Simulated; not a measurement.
Consider the ligand exchange at a Zn–N bond: `[CH3][Zn][N](C)C` + HBr → `[CH3][Zn][Br]` + `CNC`.

Isolated molecules relaxed with PBE0-D4/def2-TZVP; ΔE leaves out vibrations. CCSD(T)/CBS is the MP2 limit (def2-TZVPP, def2-QZVPP) plus CCSD(T) − MP2 in def2-TZVPP, frozen cores. Functionals use def2-TZVPP. B3LYP here is the variant with VWN-RPA as its local correlation; programs differ in this. For Br outer-core shells are correlated without core-valence functions, which leaves a few kJ/mol of doubt a bond. Scalar relativity is left out up to krypton. Each species was taken in one conformer, which may not be the lowest.

`[CH3][Zn][N](C)C`:

Cartesian coordinates in Å:
```
C -2.298 1.651 -1.052
Zn -0.833 0.596 -0.380
N 0.554 -0.397 0.253
C 1.176 -1.464 -0.479
C 1.149 -0.207 1.546
H -2.127 2.714 -0.870
H -3.238 1.368 -0.574
H -2.409 1.508 -2.130
H 1.098 -2.429 0.050
H 0.716 -1.597 -1.462
H 2.251 -1.281 -0.645
H 1.070 -1.109 2.175
H 2.223 0.036 1.476
H 0.668 0.610 2.091
```

HBr:

Cartesian coordinates in Å:
```
Br -0.140 0.378 0.584
H 0.140 -0.378 -0.584
```

`[CH3][Zn][Br]`:

```xyz
6

C    -0.565    0.554   -0.244
Zn    0.751   -0.736    0.325
Br    2.284   -2.240    0.987
H    -1.111    0.943    0.617
H    -1.278    0.091   -0.929
H    -0.081    1.388   -0.756
```

`CNC`:

Cartesian coordinates in Å:
```
C 0.133 1.163 0.299
N -0.303 0.143 -0.626
C 0.081 -1.187 -0.213
H -0.229 2.141 -0.026
H 1.226 1.203 0.309
H -0.200 0.998 1.339
H -1.307 0.191 -0.741
H 1.171 -1.273 -0.231
H -0.319 -1.924 -0.912
H -0.254 -1.455 0.804
```

```json
{"level": "BLYP-D4", "ΔE (kcal/mol)": "-33.3"}
{"level": "B3LYP-D4", "ΔE (kcal/mol)": "-36.1"}
{"level": "r2SCAN0-D4", "ΔE (kcal/mol)": "-38.7"}
{"level": "ωB97M-V", "ΔE (kcal/mol)": "-37.3"}
{"level": "PBE-QIDH", "ΔE (kcal/mol)": "-38.1"}
{"level": "B3LYP", "ΔE (kcal/mol)": "-37.6"}
{"level": "CAM-B3LYP", "ΔE (kcal/mol)": "-37.0"}
{"level": "HF/def2-TZVPP", "ΔE (kcal/mol)": "-46.8"}
```

Question: What does CCSD(T)/CBS give? (Estimate.)

Answer: the program gave: -37.1 kcal/mol. The listed levels differ from it by 3.8, 1.0, -1.6, -0.2, -1.0, -0.5, 0.1, -9.7 kcal/mol.

Question: What do rigid-rotor, harmonic-oscillator terms from PBE0-D4/def2-TZVP frequencies (298.15 K, 1 bar) make of the CCSD(T)/CBS value? (Estimate.)

Answer: The calculation gave: ΔZPE = +4.0 kcal/mol, ΔH = -34.0 kcal/mol, ΔS = -15 J/(mol·K), ΔG = -32.9 kcal/mol. Modes under 50 cm⁻¹ make the entropy rough.

Largest T1 diagnostic among the species: 0.014.

At CCSD(T), def2-SVP lies +1.7 kcal/mol from the extrapolated value and def2-TZVPP +2.1 kcal/mol. From PBE to PBE0 (25 % exact exchange), in def2-TZVPP and without D4, ΔE moves by −3.1 kcal/mol.

Wall times of runs on species here (2 to 14 atoms): CCSD(T)/def2-SVP single point (2 runs), 0.45 to 1.4 s each on 2 threads; PBE0-D4/def2-TZVPP single point (4 runs), 0.5 to 7.5 s each on 2 to 4 threads; r2SCAN0-D4/def2-TZVPP single point (4 runs), 0.9 to 14 s each on 2 to 4 threads; wB97M-V/def2-TZVPP single point (4 runs), 1.5 to 34 s each on 2 to 4 threads; MP2/def2-QZVPP single point, 12 s on 2 threads; PBE0-D4/def2-TZVP vibrational analysis (4 runs), 3.5 s to 2.3 min each on 2 to 4 threads, plus one NVIDIA H100 GPU for one of the runs. They ran on AMD EPYC 7R13 or Arm Neoverse V1 (where recorded). Some hosts and some GPUs were shared, and the program was a development build.
